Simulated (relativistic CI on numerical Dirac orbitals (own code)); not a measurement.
**Energy levels of Mt²¹⁺**

Method of calculation: Dirac-Coulomb-Breit CI, orbitals from a KLI potential per configuration, QED by a radiative potential, unscaled Slater integrals (own radial code, finite nucleus).

CI space (outside the closed core [Kr] 4d10 4f14 5p6 5d10): 5s2 5f8 6s2, 5s2 5f10, 5s2 5f9 6s, 5s2 5f7 6s2 7s, 5s 5f9 6s2, 5s 5f10 6s, 5f10 6s2. The list is cut by size and lacks configurations that can hold low levels.

The lowest level is 5s2 5f8 6s2 7F_6, with 38 % of that term; Hund's rules for 5s2 5f8 6s2 give 7F with J = 6, in agreement.

```
No.  Configuration  Term   J  E (cm⁻¹)   %  Next component (%)  Landé g  Lifetime (s)
  1    5s2 5f8 6s2    7F   6       0.0  38               34 5G    1.332              
  2    5s2 5f8 6s2    5D   4    7330.6  30               21 3F    1.317      2.77e+04
  3    5s2 5f8 6s2    5D   2   22324.6  24               23 3P    1.348      2.82e+02
  4    5s2 5f8 6s2    7F   5   27421.4  58               23 5G    1.393      1.20e-03
  5    5s2 5f8 6s2    7F   3   33634.8  43               25 5D    1.377      1.08e-03
  6    5s2 5f8 6s2    5D   0   36560.9  33               31 7F               1.92e+02
  7    5s2 5f8 6s2    7F   6   37385.5  29               19 3K    1.124      6.26e-04
  8    5s2 5f8 6s2    7F   1   41654.3  46               34 5D    1.381      1.79e-03
  9    5s2 5f8 6s2    3H   4   48790.0  21               18 7F    1.103      6.53e-04
 10    5s2 5f8 6s2    5L  10   53806.8  43               37 3M    1.117              
 11    5s2 5f8 6s2    3I   7   54592.3  24               22 5H    1.109      1.63e-03
 12    5s2 5f8 6s2    5H   5   60037.4  22               16 3H    1.112      7.28e-04
 13    5s2 5f8 6s2    3K   8   61005.2  30               21 5I    1.106      2.38e-01
 14    5s2 5f8 6s2    5G   3   63764.7  23               18 3G    0.939      9.33e-04
 15    5s2 5f8 6s2    5L   9   64162.6  30               26 5K    1.116      6.11e-02
 16    5s2 5f8 6s2    7F   4   65314.0  45               26 5D    1.382      3.16e-04
 17    5s2 5f8 6s2    3H   6   66862.4  22               15 5I    1.072      3.91e-03
 18    5s2 5f8 6s2    5G   5   67254.4  23               20 3H    1.151      5.66e-04
 19    5s2 5f8 6s2    7F   2   67594.0  30               26 3F    1.008      6.18e-04
 20    5s2 5f8 6s2    5G   2   70747.9  27               20 7F    1.039      4.77e-04
 21    5s2 5f8 6s2    3I   7   73061.9  27               21 3K    1.090      1.02e-02
 22    5s2 5f8 6s2    3H   6   77858.3  20               17 5L    1.081      3.66e-04
 23    5s2 5f8 6s2    5D   3   78327.4  32               17 5F    1.340      1.59e-03
 24    5s2 5f8 6s2    5F   4   78502.1  27               19 5D    1.239      3.15e-03
 25    5s2 5f8 6s2    5P   2   80228.8  24               18 3P    1.495      1.44e-03
 26    5s2 5f8 6s2    7F   0   80956.7  42               28 3P               2.48e-04
 27    5s2 5f8 6s2    3H   5   81594.9  24               19 3G    1.166      4.16e-04
 28    5s2 5f8 6s2    3H   4   83267.5  34               18 5H    0.902      4.45e-03
 29    5s2 5f8 6s2    5G   6   84897.9  28               23 5H    1.179      1.20e-03
 30    5s2 5f8 6s2    3K   8   85446.5  32               27 5K    1.101      1.33e-02
 31    5s2 5f8 6s2    3P   2   87556.5  36               22 5F    1.159      6.28e-04
 32    5s2 5f8 6s2    5H   7   88643.1  42               34 5L    1.104      6.78e-04
 33    5s2 5f8 6s2    5F   1   89012.1  39               29 3D    0.641      4.78e-04
 34    5s2 5f8 6s2    3G   5   91214.5  22               13 3I    1.071      1.21e-03
 35    5s2 5f8 6s2    5L   8   93633.5  44               27 5I    1.114      9.81e-04
 36    5s2 5f8 6s2    5L  10   94617.3  36               30 3O    1.045      6.92e-04
 37    5s2 5f8 6s2    5L   9   94872.5  47               18 3L    1.108      8.21e-04
 38    5s2 5f8 6s2    3D   3   96354.7  24               17 3F    1.215      3.15e-04
 39    5s2 5f8 6s2    5G   4   96382.4  26               24 5I    0.993      3.39e-04
 40    5s2 5f8 6s2    5H   6   96828.3  42               16 3I    1.112      5.61e-04
 41    5s2 5f8 6s2    5I   7   98642.7  28               27 3I    1.150      5.52e-03
 42    5s2 5f8 6s2    3P   0   99660.2  43               39 5D               2.62e-02
 43    5s2 5f8 6s2    5I   5  100377.8  23               22 5G    1.052      3.60e-04
 44    5s2 5f8 6s2    5G   4  101800.1  20               19 5D    1.105      3.78e-04
 45    5s2 5f8 6s2    3F   3  102515.2  24               20 1F    0.966      1.04e-03
```

Energies count from the lowest computed level; lifetimes are radiative, by E1, M1, E2, M2, E3 decay to levels of this space only; some are left blank where a channel outside the calculation adds to the decay or the decay crosses a small, uncertain gap.

The mean weight of the leading LS term, summed over parents, in these 45 levels is 32 %, and that of the leading jj configuration (from the same eigenvectors) 71 %, so jj coupling describes them better and the LS labels are nominal.

At this charge energies of transitions that change n are usually good to better than 1 %, and those within a shell (Δn = 0) to a few per cent. Terms inside the open d or f shell come out 10 to 20 % too wide with unscaled integrals.

LS names give the leading component of a level, which can be under half, so a name can repeat, a term be missing and a line seem to break the LS rules.

Run time: the calculation behind this took 2.3 s of wall time on one thread (processor not recorded).
